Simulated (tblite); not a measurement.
Species: C₅H₆FNS.
Z-matrix (Å and degrees, GFN2-xTB geometry), rows numbered from 1:
```
N 
C   1  1.4548
C   2  1.5000  1  113.71
C   3  1.3592  2  128.20  1    94.04
C   4  1.4151  3  113.89  2  -174.98
C   5  1.3537  4  111.15  3     0.38
F   6  1.3341  5  126.76  4   179.63
S   6  1.7291  5  113.60  4    -0.18
H   1  1.0151  2  110.33  3    61.33
H   1  1.0149  2  110.29  3   -57.67
H   2  1.0931  1  107.56  3  -122.25
H   2  1.0936  1  107.69  3   120.88
H   4  1.0753  3  123.11  2     5.59
H   5  1.0738  4  124.87  3  -179.80
```

Computed with GFN2-xTB (tblite): harmonic, unscaled wavenumbers at the GFN2-xTB geometry, gas phase. This tight-binding method is rough: wavenumbers can miss measured ones by several per cent, in bad cases by 10 to 20. One conformer, not necessarily the lowest.

Harmonic wavenumbers (cm⁻¹): 39.6, 101.7, 216.4, 236.6, 324.1, 370.0, 381.8, 452.2, 495.7, 570.7, 672.5, 703.2, 722.7, 798.6, 835.2, 880.1, 956.6, 1022.7, 1082.8, 1093.9, 1146.4, 1159.4, 1189.0, 1294.3, 1305.2, 1337.6, 1456.5, 1521.9, 1566.1, 1590.5, 2963.6, 2969.2, 3132.1, 3151.8, 3383.8, 3415.2.

A = 4092, B = 1123, C = 950.9 MHz; mass 131.020 u (most abundant isotopes); point group C1, symmetry number 1.

Task: What is the zero-point energy?

Result: ½Σν̃ = 22270 cm⁻¹ = 63.67 kcal/mol.

Task: Entropy at 400 K, 1 bar (ideal gas, RRHO, classical rotation)?

Result: Translation 42.01, rotation 29.56, vibration 27.78: S = 99.4 cal/(mol K).

Task: And Cp and H(400 K) − H(0)?

Result: Cp = 38.59 cal/(mol K), of which vibrations give 30.64 (their classical limit is 36 R = 71.5); H(400 K) − H(0) = 9.14 kcal/mol without the zero-point energy, 5.96 from vibrations.

Task: How do the functions run with temperature in this model?

Result: 
```tsv
T (K)	S (cal/(mol K))	Cp (cal/(mol K))	H − H(0) (kcal/mol)	G − H(0) (kcal/mol)	ln q(vib)
150	72.7	18.6	1.93	-8.97	2.00
250	84.1	26.9	4.20	-16.82	3.72
298.15	89.2	30.9	5.59	-20.99	4.59
600	117.3	49.8	18.06	-52.31	10.23
900	139.6	59.8	34.64	-90.96	15.60
```

q(vib) and H(0) count from the zero-point level.

Task: Which modes carry the vibrational entropy at 400 K?

Result: 39.6 cm⁻¹: 5.86; 101.7 cm⁻¹: 4.00; 216.4 cm⁻¹: 2.53; 236.6 cm⁻¹: 2.37; 324.1 cm⁻¹: 1.79; 370.0 cm⁻¹: 1.56 cal/(mol K); the other 30 give 9.67 together.

Hindered rotation and anharmonicity are outside this model. Other conformers, if any are populated, would add a mixing term that is left out. The structure is chiral; the term R ln 2 for an equal mix with its mirror image is left out.

The GFN2-xTB harmonic vibrations run behind this (14 atoms in its input) took 0.42 s (wall time) on one thread of Arm Neoverse V1, with a peak memory of 0.18 GiB. The host was shared, so the time is rough.
